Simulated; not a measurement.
**What each rung costs, and what it gives**

Saddle point of CH₈FNSi, singlet (SiNH₄F ([NH2][SiH2][F]) + CH₄ → CH₇NSi ([CH3][SiH2][NH2]) + HF; bonds formed: Si1–C7, F2–H6; bonds broken: Si1–F2, H6–C7), PBE0-D4/def2-TZVP structure:

Si1  (-0.702, 0.012, 0.252)
F2  (0.166, -1.728, -0.180)
H3  (-1.908, -0.563, -0.382)
H4  (-1.007, 1.477, 0.347)
N5  (-0.220, -0.272, 1.849)
H6  (0.543, -0.767, -0.800)
C7  (0.687, 0.473, -1.259)
H8  (0.110, -1.162, 2.178)
H9  (-0.287, 0.439, 2.554)
H10  (1.290, 1.204, -0.724)
H11  (1.367, -0.076, -1.928)
H12  (-0.039, 0.964, -1.907)
(Å)

Barriers are electronic and count from the start structure reached by relaxing down the imaginary mode.

Program: an electronic-structure code. Basis: as named in each row. Cores are frozen in the correlated methods. B3LYP uses VWN-RPA correlation. Extrapolation: Hartree–Fock as exp(−7.88 √X), correlation as X^−2.97.

Times are rough, for one single point on 4 threads of a shared host (Arm Neoverse V1).

The estimate by CCSD(T) at an estimated basis limit (MP2 extrapolated from triple and quadruple zeta, plus CCSD(T) − MP2 in triple zeta) is 70.14 kcal/mol.

| method | basis | time (s) | barrier (kcal/mol) | method less estimate |
| --- | --- | --- | --- | --- |
| HF | STO-3G | under 1 | 114.71 | 44.57 |
| PBE-D4 | STO-3G | under 1 | 63.56 | -6.58 |
| SPW92 | def2-SVP | under 1 | 45.93 | -24.21 |
| B3LYP-D4 | 6-31G | under 1 | 64.28 | -5.87 |
| PBE-D4 | def2-SVP | under 1 | 55.69 | -14.45 |
| PBE0-D4 | def2-SVP | under 1 | 60.54 | -9.60 |
| SPW92 | def2-TZVPP | 1 | 49.53 | -20.62 |
| PBE-D4 | def2-TZVPP | 2 | 59.24 | -10.91 |
| BLYP-D4 | def2-TZVPP | 2 | 66.39 | -3.75 |
| B3LYP-D4 | def2-TZVPP | 3 | 69.57 | -0.57 |
| BHLYP-D4 | def2-TZVPP | 3 | 75.28 | 5.14 |
| CAM-B3LYP-D4 | def2-TZVPP | 3 | 69.93 | -0.22 |
| wB97M-V | def2-SVP | 4 | 63.20 | -6.94 |
| PBE0-D4 | def2-TZVPP | 4 | 63.97 | -6.18 |
| r2SCAN-D4 | def2-TZVPP | 4 | 64.00 | -6.14 |
| CCSD(T) | def2-SVP | 4 | 71.10 | 0.95 |
| r2SCAN0-D4 | def2-TZVPP | 5 | 67.02 | -3.13 |
| B2PLYP | def2-TZVPP | 6 | 70.94 | 0.80 |
| RPA on PBE | def2-TZVPP | 6 | 70.24 | 0.09 |
| PBE-QIDH | def2-TZVPP | 6 | 67.68 | -2.46 |
| wB97X-V | def2-TZVPP | 8 | 68.42 | -1.72 |
| wB97M-V | def2-TZVPP | 8 | 67.14 | -3.00 |
| B97M-V | def2-TZVPP | 10 | 69.29 | -0.85 |
| MP2 | def2-QZVPP | 30 | 68.70 | -1.44 |
| CCSD(T) | def2-TZVPP | 160 | 70.37 | 0.23 |

All methods are single points on the PBE0-D4 structures.

The T1 diagnostic stays at or below 0.012.

Labels in which every atom is bracketed show which atoms are joined, not bond orders.
